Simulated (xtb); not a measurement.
xtb input (GFN1-xTB):

```bash
xtb mol.xyz --gfn 1 --opt tight --chrg 0 --uhf 0
```
mol.xyz:
```
3

Zr     0.00177991     0.00247453    -0.04397706
H      1.53398685    -0.06285687     0.94231603
H     -1.60518343    -0.03612437     0.81676637
```

Output:

```
           -------------------------------------------------
          |                Calculation Setup                |
           -------------------------------------------------

           -------------------------------------------------
          |                 G F N 1 - x T B                 |
           -------------------------------------------------

        Reference                      10.1021/acs.jctc.7b00118
      * Hamiltonian:
        H0-scaling (s, p, d)           1.850000    2.250000    2.000000
        zeta-weighting                 0.000000
      * Dispersion:
        s8                             2.400000
        a1                             0.630000
        a2                             5.000000
        s9                             0.000000
      * Repulsion:
        kExp                           1.500000
        rExp                           1.000000
      * Coulomb:
        alpha                          2.000000
        third order                    atomic
        anisotropic                    false
      * Halogen bond correction:
        rad-scale                      1.300000
        damping                        0.440000

          ...................................................
          :                      SETUP                      :
          :.................................................:
          :  # basis functions                  14          :
          :  # atomic orbitals                  13          :
          :  # shells                            7          :
          :  # electrons                         6          :
          :  # halogen bonds                     0          :
          :  max. iterations                   250          :
          :  Hamiltonian                  GFN1-xTB          :
          :  restarted?                      false          :
          :  GBSA solvation                  false          :
          :  PC potential                    false          :
          :  electronic temp.          300.0000000     K    :
          :  accuracy                    1.0000000          :
          :  -> integral cutoff          0.2500000E+02      :
          :  -> integral neglect         0.1000000E-07      :
          :  -> SCF convergence          0.1000000E-05 Eh   :
          :  -> wf. convergence          0.2000000E-04 e    :
          :  Broyden damping             0.4000000          :
          :  net charge                          0          :
          :  unpaired electrons                  0          :
          ...................................................

 iter      E             dE          RMSdq      gap      omega  full diag
   1     -2.3394292 -0.233943E+01  0.936E+00    0.00       0.0  T
   2     -2.3430856 -0.365634E-02  0.557E+00    0.00       1.0  T
   3     -2.3435622 -0.476615E-03  0.488E-01    0.00       1.0  T
   4     -2.3437932 -0.231039E-03  0.825E-02    0.00       1.0  T
   5     -2.3438003 -0.703506E-05  0.572E-03    0.00      10.1  T
   6     -2.3438003 -0.131461E-07  0.386E-04    0.00     149.7  T
   7     -2.3438003 -0.175489E-09  0.630E-07    0.00   91635.1  T
[...]
         #    Occupation            Energy/Eh            Energy/eV
      -------------------------------------------------------------
         1        2.0000           -0.4425510             -12.0424
         2        2.0000           -0.4370299             -11.8922
         3        0.6167           -0.2774933              -7.5510 (HOMO)
         4        0.6167           -0.2774933              -7.5510 (LUMO)
         5        0.6167           -0.2774933              -7.5510
         6        0.1492           -0.2758682              -7.5068
         7        0.0007           -0.2707580              -7.3677
         8                         -0.1700712              -4.6279
       ...                                ...                  ...
        13                          0.6807696              18.5247
      -------------------------------------------------------------
                  HL-Gap            0.0000000 Eh            0.0000 eV
             Fermi-level           -0.2782607 Eh           -7.5719 eV

 SCC (total)                   0 d,  0 h,  0 min,  0.001 sec
 SCC setup                      ...        0 min,  0.000 sec (  4.552%)
 Dispersion                     ...        0 min,  0.000 sec (  1.096%)
 classical contributions        ...        0 min,  0.000 sec (  0.337%)
 integral evaluation            ...        0 min,  0.001 sec ( 39.905%)
 iterations                     ...        0 min,  0.000 sec ( 15.925%)
 molecular gradient             ...        0 min,  0.000 sec ( 32.675%)
 printout                       ...        0 min,  0.000 sec (  4.545%)

         :::::::::::::::::::::::::::::::::::::::::::::::::::::
         ::                     SUMMARY                     ::
         :::::::::::::::::::::::::::::::::::::::::::::::::::::
         :: total energy              -2.339908711206 Eh    ::
         :: gradient norm              0.000035109303 Eh/a0 ::
         :: HOMO-LUMO gap              0.000000000000 eV    ::
         ::.................................................::
         :: SCC energy                -2.347049369109 Eh    ::
         :: -> electrostatic           0.025623474879 Eh    ::
         :: repulsion energy           0.007460126824 Eh    ::
         :: dispersion energy         -0.000319468921 Eh    ::
         :: halogen bond corr.         0.000000000000 Eh    ::
         :: add. restraining           0.000000000000 Eh    ::
         :: total charge               0.000000000000 e     ::
         :::::::::::::::::::::::::::::::::::::::::::::::::::::

           -------------------------------------------------
          |                Property Printout                |
           -------------------------------------------------

    * Orbital Energies and Occupations

         #    Occupation            Energy/Eh            Energy/eV
      -------------------------------------------------------------
         1        2.0000           -0.4425510             -12.0424
         2        2.0000           -0.4370299             -11.8922
         3        0.6167           -0.2774933              -7.5510 (HOMO)
         4        0.6167           -0.2774933              -7.5510 (LUMO)
         5        0.6167           -0.2774933              -7.5510
         6        0.1492           -0.2758682              -7.5068
         7        0.0007           -0.2707580              -7.3677
         8                         -0.1700712              -4.6279
         9                         -0.1691582              -4.6030
        10                         -0.0212570              -0.5784
        11                         -0.0074000              -0.2014
        12                          0.4875246              13.2662
        13                          0.6807696              18.5247
      -------------------------------------------------------------
                  HL-Gap            0.0000000 Eh            0.0000 eV
             Fermi-level           -0.2782607 Eh           -7.5719 eV

  Mulliken/CM5 charges         n(s)   n(p)   n(d)
     1Zr    0.63013  0.61381   0.571  0.758  2.041
     2H    -0.31507 -0.30690   1.315  0.000  0.000
     3H    -0.31507 -0.30690   1.315  0.000  0.000

Wiberg/Mayer (AO) data.
largest (>0.10) Wiberg bond orders for each atom

 ---------------------------------------------------------------------------
     #   Z sym  total        # sym  WBO       # sym  WBO       # sym  WBO
 ---------------------------------------------------------------------------
     1  40 Zr   1.802 --     3 H    0.901     2 H    0.901
     2   1 H    0.902 --     1 Zr   0.901
     3   1 H    0.902 --     1 Zr   0.901
 ---------------------------------------------------------------------------

Topologies differ in total number of bonds
Writing topology from bond orders to xtbtopo.mol

 dipole moment from electron density (au)
     X       Y       Z
   0.0605   0.0842  -1.4960  total (Debye):    3.812

           -------------------------------------------------
          |                Geometry Summary                 |
           -------------------------------------------------

      molecular mass/u    :       93.2395231
   center of mass at/Å    :       -0.0102804      -0.0142924       0.2540023
  moments of inertia/u·Å² :        0.4807344E+00   0.6095772E+01   0.6576507E+01
rotational constants/cm⁻¹ :        0.3506641E+02   0.2765463E+01   0.2563311E+01

optimized geometry written to: xtbopt.xyz

           -------------------------------------------------
          | TOTAL ENERGY               -2.339908711206 Eh   |
          | GRADIENT NORM               0.000035109303 Eh/α |
          | HOMO-LUMO GAP               0.000000000000 eV   |
           -------------------------------------------------

------------------------------------------------------------------------
------------------------------------------------------------------------
Note: The following floating-point exceptions are signalling: IEEE_DENORMAL
normal termination of xtb
 total:
 SCF:
 ANC optimizer:
```
